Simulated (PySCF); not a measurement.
**Static response to an electric field**

Compound: C4H9OPSi2.
Cartesian coordinates in Å at the GFN2-xTB level; atoms count from 1:
```xyz
17
C4H9OPSi2 angstrom
C     -3.4502    0.5729    0.0291
Si    -2.4633   -1.0090    0.3797
P     -0.5155   -0.3780    1.2942
Si     0.6197    0.3426   -0.4931
C      2.3848    0.3740    0.0683
C      3.5084    0.3610    0.5202
C      4.8303    0.3581    1.0571
O      5.6782   -0.4675    0.8430
H     -3.5527    1.1725    0.9293
H     -4.4472    0.3397   -0.3298
H     -2.9628    1.1893   -0.7217
H     -3.1311   -1.8544    1.3743
H     -2.2934   -1.7804   -0.8610
H      0.0349   -1.6445    1.3005
H      0.1927    1.7134   -0.7856
H      0.5490   -0.5040   -1.6901
H      5.0112    1.2264    1.7250
```

Level: B3LYP/def2-SVPD (PySCF), static field, nuclei fixed, core orbitals frozen in the response. The polarisability tensor in these axes (au):

```
x   203.38   5.00  11.21
y     5.00 109.02  -2.10
z    11.21  -2.10 111.34
```

**Question.** What are the eigenvalues, a third of the trace, and Δα (Δα² = ½Σ(αi − αj)² over the three pairs)?

**Answer.** Principal values 106.65, 112.14 and 204.96 au; mean 141.25 au = 20.93 Å³ = 23.29 × 10⁻⁴⁰ C²·m²/J; Δα = 95.68 au (68 % of the mean).

**Question.** What is the dipole moment, and where does it point?

**Answer.** (-3.82, 1.45, -0.35) D, 4.10 D in size, pointing from the negative to the positive side. Measured along this direction, the outermost atoms are O8 at the negative end and H10 at the positive end.

**Question.** Directions of the eigenvectors, and the extent of the frame along each?

**Answer.** Largest value along (0.99, 0.05, 0.12), where the nuclei span 10.14 Å; middle along (-0.06, -0.62, 0.78), 4.11 Å; least along (-0.11, 0.78, 0.61), 3.55 Å. The response follows the extents in order.

**Question.** Form Σ f/ω² (atomic units) for the 8 lowest TDDFT singlets, given as eV and f, and set it beside the mean polarisability, which is this sum over all singlets: 3.62, 0.0004; 4.05, 0.0088; 4.42, 0.0010; 5.08, 0.3335; 5.74, 0.0312; 5.88, 0.0041; 6.01, 0.0090; 6.13, 0.0082.

**Answer.** They add up to 11.16 au, 7.9 % of the 141.25 au; the largest single term is 9.57 au, from the state at 5.08 eV. Terms in order: 0.02, 0.40, 0.04, 9.57, 0.70, 0.09, 0.18, 0.16 au. Higher excitations give the rest. The strengths listed sum to 0.396.

**Question.** What depolarisation ratio follows for Rayleigh scattering of linearly polarised light, taking the static tensor?

**Answer.** ρ = 3Δα²/(45ᾱ² + 4Δα²) = 27466.3/(897787 + 36621.7) = 0.0294.

**Question.** What are the principal values of the traceless quadrupole moment, Θ = ½Σq(3rr − r²1), about the centre of nuclear charge?

**Answer.** -17.89, 6.37, 11.53 D·Å. The values depend on the origin, since the dipole doesn't vanish. The electronic extent ⟨r²⟩ about the same centre is 3068 bohr², a root-mean-square distance of 3.20 Å for the 84 electrons.

**Question.** Refractivity n − 1 of an ideal gas of it at 400 K and 1 atm, from the electronic α?

**Answer.** N = p/kT = 1.8347 × 10¹⁹ cm⁻³, so n − 1 = 2π × N × 20.93 × 10⁻²⁴ cm³ = 2413 × 10⁻⁶ at long wavelengths.

The structure is a single GFN2-xTB conformer in the gas phase; no vibrational or solvent corrections.

Cost: the TDDFT B3LYP/def2-SVPD run behind this (17 atoms in its input) needed 1.7 min of wall time on one thread of Arm Neoverse N1, with a peak memory of 0.97 GiB. The host was shared with other jobs.
